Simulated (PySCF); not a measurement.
# ¹⁵N chemical shifts

- coordinates at the GFN2-xTB level
- PBE0/pcSseg-1 with gauge-including orbitals
- run in PySCF 2.14
- relativity neglected, rapidly exchanging positions averaged, isolated molecule, one conformer

Shieldings were converted by a linear fit to measured shifts: ¹⁵N (scatter 6.3 ppm rms vs CH3NO2, solution or neat liquid). A few per cent of atoms miss by over 2 rms, more outside the fitted compound classes.

Task: Give the ¹⁵N shifts of `CN([SiH3])[SiH2][Si@@H](N)C#N`, `N#CC[Si@@H](N)[Si@@H](N)[SiH3]`.

Result: 
```csv
compound,environment,δ (ppm)
[CH3:1][N:2]([SiH3:3])[SiH2:4][Si@@H:5]([NH2:6])[C:7]#[N:8],N8: nitrile nitrogen,-65.7
[CH3:1][N:2]([SiH3:3])[SiH2:4][Si@@H:5]([NH2:6])[C:7]#[N:8],"N6: nitrogen bonded to Si, 2 H",-384.4
[CH3:1][N:2]([SiH3:3])[SiH2:4][Si@@H:5]([NH2:6])[C:7]#[N:8],"N2: nitrogen bonded to C, 2 Si",-398.5
[N:1]#[C:2][CH2:3][Si@@H:4]([NH2:5])[Si@@H:6]([NH2:7])[SiH3:8],N1: nitrile nitrogen,-126.1
[N:1]#[C:2][CH2:3][Si@@H:4]([NH2:5])[Si@@H:6]([NH2:7])[SiH3:8],"N5: nitrogen bonded to Si, 2 H",-384.5
[N:1]#[C:2][CH2:3][Si@@H:4]([NH2:5])[Si@@H:6]([NH2:7])[SiH3:8],"N7: nitrogen bonded to Si, 2 H",-397.0
```

Task: Match the shifts -62.3, -218.6, -355.0 ppm to `C/C=C/CCN`, `F/C=P/c1ccncc1`, `C#CCn1ccpc1F`.

Result: -62.3: F/C=P/c1ccncc1 (pyridine-type ring nitrogen); -218.6: C#CCn1ccpc1F (pyrrole-type ring nitrogen); -355.0: C/C=C/CCN (amine nitrogen).

Time and hardware: 5 timed runs behind this (PBE0/pcSseg-1 NMR shielding; inputs of 14 to 19 atoms) took 26 s to 2.1 min of wall time each (median 54 s), on one thread of Arm Neoverse V2 or Intel Xeon at 2.7 GHz (where recorded). Some hosts were shared with other jobs.
